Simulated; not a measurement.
Consider the redistribution: `CCB(C)F` + `B[O][Al]([Cl])[Cl]` → `BB(C)F` + `CC[O][Al]([Cl])[Cl]`.

Gas-phase electronic energies from the program, PBE0-D4/def2-TZVP geometries. CCSD(T)/CBS adds triple-zeta CCSD(T) − MP2 to the extrapolated MP2 energy (def2 sets, frozen cores). Functionals use def2-TZVPP. B3LYP here is the variant with VWN-RPA as its local correlation; programs differ in this. Each species was taken in one conformer, which may not be the lowest.

`CCB(C)F`:

```xyz
13

C     0.141    0.277   -1.971
C     0.594    0.020   -0.540
B    -0.520   -0.038    0.556
C    -0.265   -0.277    2.080
F    -1.793    0.129    0.177
H     0.984    0.299   -2.666
H    -0.550   -0.497   -2.312
H    -0.383    1.231   -2.055
H     1.324    0.777   -0.218
H     1.160   -0.920   -0.471
H    -0.833   -1.149    2.425
H    -0.645    0.572    2.659
H     0.785   -0.425    2.335
```

`B[O][Al]([Cl])[Cl]`:

Cartesian coordinates in Å:
```
B -1.439 -0.619 0.331
O -0.233 -0.113 0.048
Al 1.258 0.539 -0.291
Cl 1.735 1.040 -2.241
Cl 2.615 0.837 1.242
H -2.338 0.127 0.613
H -1.598 -1.810 0.298
```

`BB(C)F`:

```xyz
9

B    -0.494   -0.784    1.331
B    -0.555    0.167   -0.053
C     0.687    0.467   -0.958
F    -1.716    0.726   -0.424
H    -0.667   -1.969    1.292
H    -0.211   -0.330    2.404
H     1.588   -0.096   -0.705
H     0.926    1.535   -0.878
H     0.442    0.284   -2.010
```

`CC[O][Al]([Cl])[Cl]`:

```xyz
11

C    -0.525    1.507   -0.394
C    -0.862    0.047   -0.199
O    -0.017   -0.539    0.765
Al    1.269   -1.595    0.729
Cl    1.927   -2.409   -1.069
Cl    2.213   -2.101    2.502
H    -1.219    1.966   -1.103
H     0.488    1.623   -0.786
H    -0.592    2.045    0.554
H    -1.893   -0.057    0.155
H    -0.789   -0.488   -1.154
```

```csv
level,ΔE (kJ/mol)
LDA (SPW92),251.9
revPBE-D4,238.7
B3LYP-D4,248.5
r2SCAN0-D4,256.0
CAM-B3LYP-D4,252.2
r2SCAN,252.3
CCSD/def2-SVP,261.5
CCSD/CBS(def2),253.2
```

(1) What does CCSD(T)/CBS give? (An estimate is asked.)

Largest T1 diagnostic among the species: 0.012.

Results:

(1) Computed: +253.2 kJ/mol. The listed levels differ from it by -1.3, -14.5, -4.7, 2.8, -1.0, -0.9, 8.3, 0.0 kJ/mol.

From BLYP to BHLYP (50 % exact exchange), in def2-TZVPP and without D4, ΔE moves by +10.8 kJ/mol. Leaving LDA and LC-ωPBE aside and taking each functional with its dispersion term where it has one, the values spread over 17.3 kJ/mol, from revPBE-D4 to r2SCAN0-D4. LDA lies +10.1 kJ/mol from PBE without D4. At CCSD(T), def2-SVP lies +8.9 kJ/mol from the extrapolated value and def2-TZVPP −0.7 kJ/mol.

CCSD(T)/CBS has its own doubt, a few kJ/mol and more with outer-core shells, so smaller differences from it don't rank the levels.

Wall times of runs on species here (7 to 13 atoms): revPBE-D4/def2-TZVPP single point (4 runs), 1.6 to 2.9 s each; PBE-D4/def2-TZVPP single point (4 runs), 1.9 to 3.5 s each; CAM-B3LYP-D4/def2-TZVPP single point (4 runs), 2.3 to 5 s each; r2SCAN0-D4/def2-TZVPP single point (4 runs), 3 to 8 s each; PBE0-D4/def2-TZVP relaxation (4 runs), 20 to 44 s each; PBE0-D4/def2-TZVP vibrational analysis (4 runs), 75 s to 3.1 min each. They ran on 2 to 4 threads of various AMD EPYC, Arm Neoverse and Intel Xeon processors. The hosts were shared, so the times are rough. The program was a development build.
